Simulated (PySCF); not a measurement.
Broadened absorption spectrum of C4H8FNSi2

C4H8FNSi2.
Atom-mapped SMILES: `[N:1]#[C:2][C@@H:3]1[CH2:4][SiH2:5][SiH2:6][C@@H:7]1[F:8]` (hydrogens: H9 on C3; H10, H11 on C4; H12, H13 on Si5; H14, H15 on Si6; H16 on C7)

Structure used (PBE0-D3(BJ)/def2-SVP), in Å, numbered top down from 1:
```xyz
16
C4H8FNSi2 angstrom
N      2.504   -2.588    0.214
C      1.695   -1.765    0.305
C      0.668   -0.730    0.419
C     -0.640   -1.143   -0.287
Si    -1.904    0.283   -0.145
Si    -0.245    1.916    0.123
C      1.172    0.621   -0.112
F      1.407    0.491   -1.470
H      0.478   -0.596    1.501
H     -0.422   -1.307   -1.354
H     -1.024   -2.090    0.120
H     -2.770    0.128    1.064
H     -2.761    0.396   -1.360
H     -0.124    3.002   -0.890
H     -0.175    2.484    1.504
H      2.122    0.896    0.376
```

The calculation used TDDFT wB97X-D/def2-SVPD, vertical, gas phase, core orbitals frozen in the response in PySCF 2.14.0, density-fitted response routines.

Broadening: Gaussians 0.5 eV wide at half height, area fixed by f = 4.319×10⁻⁹ ∫ε dν̃. The width is an assumption, not a result. The curve ends short of the highest state used, and states not computed would add to its high-energy end.

(E (eV), ε (L mol⁻¹ cm⁻¹)): (5.87, 3), (5.92, 6), (5.96, 12), (6.01, 26), (6.05, 45), (6.10, 87), (6.14, 141), (6.19, 248), (6.23, 375), (6.27, 549), (6.32, 846), (6.36, 1152), (6.41, 1619), (6.45, 2050), (6.50, 2631), (6.54, 3097), (6.59, 3628), (6.63, 3967), (6.68, 4238), (6.72, 4305), (6.76, 4232), (6.81, 3957), (6.85, 3618), (6.90, 3105), (6.94, 2673), (6.99, 2181), (7.03, 1880), (7.08, 1687), (7.12, 1726), (7.16, 1974)

(1) Locate the maxima and give the states behind the curve.

(2) Coming from long wavelengths, where does ε first pass 100 L mol⁻¹ cm⁻¹?

(3) On this curve, what absorbance would a 10⁻³ mol/L sample give at 193 nm over a 1 cm path?

## Answers

(1) 185 nm (6.72 eV), ε about 4300, made up of S1 (25%) and S2 (75%) (ε in L mol⁻¹ cm⁻¹; maxima over ε = 5, shares over 10%). At its high-energy end, 7.17 eV, the curve is still rising (ε about 2100, from S2 and S4). The states used: S1 6.62 eV (f 0.022); S2 6.75 eV (f 0.061); S3 7.52 eV (f 0.0073); S4 7.61 eV (f 0.228); S5 7.74 eV (f 0.024); S6 7.76 eV (f 0.036).

(2) At about 203 nm (6.11 eV), 0.51 eV below S1.

(3) 193 nm is 6.424 eV, where ε is about 1800 L mol⁻¹ cm⁻¹, so A = ε c l ≈ 1.8 (Beer–Lambert, with the gas-phase spectrum and the assumed width).

One conformer stands for the species.

Cost: the TDDFT wB97X-D/def2-SVPD run behind this (16 atoms in its input) needed 58 s on one thread of Intel Xeon Platinum 8488C, with a peak memory of 1.1 GiB. The host was shared, so the time is rough.
